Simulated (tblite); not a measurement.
H2ClSi, charge +1, singlet, geometry from GFN2-xTB (a state made from the parent by changing its charge); IPEA1-xTB in tblite.

tblite was given this input:
```
$ tblite run mol.xyz --method ipea1 --charge 1 --spin 0 --json tblite.json --no-restart

# file mol.xyz
4

Si    -0.94269567     0.01012546    -0.02707879
Cl     0.98099277    -0.01053681     0.02817887
H     -1.72598901     1.23865864    -0.06654742
H     -1.75314884    -1.20128934    -0.03339030
```

### Question
Write the output that tblite gives for this input, abridged.

### Answer

```
xTB calculator
 | screened Coulomb repulsion
 | Coulomb electrostatics
 |  * isotropic Klopman-Ohno-Mataga-Nishimoto electrostatics
 |  * onsite third-order electrostatics
 | DFT-D3(BJ) dispersion correction

halogen bonding energy    0.0000000000000E+00 Eh
repulsion energy          5.0237332155713E-02 Eh
dispersion energy        -9.3280593557904E-04 Eh
number of electrons       1.2000000000000E+01 e
integral cutoff           4.0000000000000E+01 bohr

------------------------------------------------------------
  cycle        total energy    energy error   density error
------------------------------------------------------------
      1     -6.911411393192  -6.9607159E+00   4.3348189E-01
      2     -6.953549185414  -4.2137792E-02   2.2498147E-01
      3     -6.947394535134   6.1546503E-03   1.6283183E-01
      4     -6.982918164382  -3.5523629E-02   2.0996214E-02
      5     -6.983104921411  -1.8675703E-04   5.6667161E-03
      6     -6.983097311644   7.6097669E-06   3.7809949E-03
      7     -6.983119164253  -2.1852609E-05   5.4077150E-04
      8     -6.983119745539  -5.8128610E-07   1.1011970E-05
------------------------------------------------------------

electronic energy        -7.0324242717593E+00 Eh
total energy             -6.9831197455391E+00 Eh

Post processing:
 | Mayer-Wiberg bond orders

[Info] JSON dump of results written to 'tblite.json'
```
